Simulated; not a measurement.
Values are calculated unless marked as measured or tabulated.
Question: Species: Cf11+. Configuration: [Hg] 5f5 6p2. Code: a radial shooting solver on a logarithmic mesh with Libxc functionals. Model: scalar-relativistic Kohn-Sham, PBE, spin-polarised, spherical densities, finite nucleus; open shells are filled with parallel spins first (spin-orbit coupling, left out, can overturn this in heavy ions); Fermi nuclear charge, rms radius 5.84 fm (estimated from 0.836 A^(1/3) + 0.57 fm). Some entries of the table are withheld. Estimate them.

| orbital | occ. | eigenvalue (eV) | <r> (bohr) | <r^2> (bohr^2) |
|---|---|---|---|---|
| 1s up | 1 | -135673.8 | 0.01240 | 0.0002180 |
| 1s down | 1 | -135673.6 | 0.01240 | 0.0002180 |
| 2s up | 1 | -26155.36 | 0.05199 | 0.003227 |
| 2s down | 1 | -26155.26 | 0.05199 | 0.003227 |
| 2p up | 3 | -21255.65 | 0.04935 | 0.002992 |
| 2p down | 3 | -21255.51 | 0.04935 | 0.002991 |
| 3s up | 1 | -6875.929 | 0.1343 | 0.02069 |
| 3s down | 1 | -6874.926 | 0.1343 | 0.02069 |
| 3p up | 3 | -5535.288 | 0.1400 | 0.02278 |
| 3p down | 3 | -5534.223 | 0.1400 | 0.02278 |
| 3d up | 5 | -4481.220 | 0.1278 | 0.01908 |
| 3d down | 5 | -4480.365 | 0.1278 | 0.01908 |
| 4s up | 1 | -1951.742 | 0.2888 | 0.09411 |
| 4s down | 1 | -1951.034 | 0.2889 | 0.09412 |
| 4p up | 3 | -1514.537 | 0.3138 | 0.1118 |
| 4p down | 3 | -1513.920 | 0.3138 | 0.1117 |
| 4d up | 5 | -1113.165 | 0.3245 | 0.1210 |
| 4d down | 5 | -1112.474 | 0.3244 | 0.1209 |
| 4f up | 7 | -702.5445 | 0.3152 | 0.1155 |
| 4f down | 7 | -701.5199 | 0.3150 | 0.1154 |
| 5s up | 1 | -586.5852 | 0.5875 | 0.3854 |
| 5s down | 1 | -583.4316 | 0.5861 | 0.3836 |
| 5p up | 3 | -446.3910 | 0.6617 | 0.4905 |
| 5p down | 3 | -442.4786 | 0.6596 | 0.4874 |
| 5d up | 5 | -308.3875 | 0.7546 | 0.6431 |
| 5d down | 5 | -303.7376 | 0.7511 | 0.6373 |
| 6s up | 1 | -221.0050 | 1.172 | 1.521 |
| 6s down | 1 | -214.9841 | 1.175 | 1.531 |
| 6p up | 2 | (1) | 1.345 | 2.004 |
| 5f up | 5 | -177.1769 | (2) | 1.016 |
| 6p down | 0 | (3) | 1.357 | 2.040 |
| 5f down | 0 | -171.7023 | (4) | 1.010 |
| 6d up | 0 | -133.5356 | (5) | 2.842 |
| 6d down | 0 | -129.1373 | (6) | 2.923 |
| 7s up | 0 | -114.8752 | 2.076 | 4.761 |
| 7s down | 0 | -111.9498 | 2.093 | 4.841 |

Answer: 
(1) 6p up eigenvalue (eV): -178.0327
(2) 5f up <r> (bohr): 0.9405
(3) 6p down eigenvalue (eV): -172.5017
(4) 5f down <r> (bohr): 0.9368
(5) 6d up <r> (bohr): 1.599
(6) 6d down <r> (bohr): 1.623

The run behind this took 0.34 s (wall time) on one thread (processor not recorded).
